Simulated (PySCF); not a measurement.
Field gradients at the hydrogen positions

C6H13GaO.
Z-matrix (Å and degrees, PBE0-D3(BJ)/def2-SVP geometry), rows numbered from 1:
```
C 
C   1  1.5160
O   2  1.3975  1  115.27
Ga  3  1.7816  2  130.90  1     2.46
C   4  1.9752  3  127.44  2   178.65
C   5  1.5365  4   99.71  3  -165.11
C   6  1.5430  5  111.72  4   -36.68
C   7  1.5359  6  111.78  5    52.56
H   1  1.1024  2  111.40  3   -60.21
H   1  1.1022  2  111.33  3    60.14
H   1  1.1011  2  110.62  3   179.98
H   2  1.1070  1  109.07  3  -122.31
H   2  1.1072  1  109.05  3   122.43
H   5  1.1043  4  109.48  3    78.38
H   5  1.0991  4  115.98  3   -42.87
H   6  1.1056  5  109.18  4    83.03
H   6  1.1033  5  111.90  4  -160.00
H   7  1.1034  6  109.67  5   177.26
H   7  1.1054  6  108.22  5   -67.60
H   8  1.1047  4  109.19  3    73.36
H   8  1.0994  4  116.20  3   -47.67
```

Level: PBE0/pcSseg-1 (PySCF, non-relativistic); Q(2H) = 0.00286 b; rigid geometry, the same for H and D, with no vibrational averaging.

Task: Rank these positions by the coupling χzz of a deuteron there, largest first.
A. H12 (methylene hydrogen)
B. H15 (methylene hydrogen)
C. H20 (methylene hydrogen)
D. H18 (methylene hydrogen)

Result: B (204 kHz), C (198 kHz), D (193 kHz), A (183 kHz).

Task: Give the electric field gradient Vzz (the principal value of largest size), its asymmetry and the 2H coupling at each hydrogen.

Result: 
```tsv
atom	bonded to	bond length (Å)	Vzz (au)	η	χzz (kHz)
H9	C1	1.102	0.2888	0.02	194
H10	C1	1.102	0.2893	0.02	194
H11	C1	1.101	0.2925	0.02	197
H12	C2	1.107	0.2727	0.05	183
H13	C2	1.107	0.2724	0.05	183
H14	C5	1.104	0.2946	0.05	198
H15	C5	1.099	0.3035	0.06	204
H16	C6	1.106	0.2821	0.01	190
H17	C6	1.103	0.2872	0.01	193
H18	C7	1.103	0.2871	0.01	193
H19	C7	1.105	0.2822	0.01	190
H20	C8	1.105	0.2944	0.05	198
H21	C8	1.099	0.3037	0.06	204
```

Task: How does χzz go with the bond length over the 13 C–H bonds?

Result: A straight-line fit has a slope of -22.3 kHz for each 0.01 Å, with a correlation coefficient of -0.88, over lengths from 1.099 to 1.107 Å. The longer bonds have the smaller couplings here.

The structure is a single PBE0-D3(BJ)/def2-SVP conformer in the gas phase; no vibrational or solvent corrections. The calculation is non-relativistic, for gallium too. The basis is small and wasn't made for field gradients, so the couplings can be 20 % off.

Run time: the PBE0/pcSseg-1 NMR shielding run behind this (21 atoms in its input) took 45 s of wall time on one thread of Arm Neoverse V1, with a peak memory of 1.1 GiB. The host was shared with other jobs.
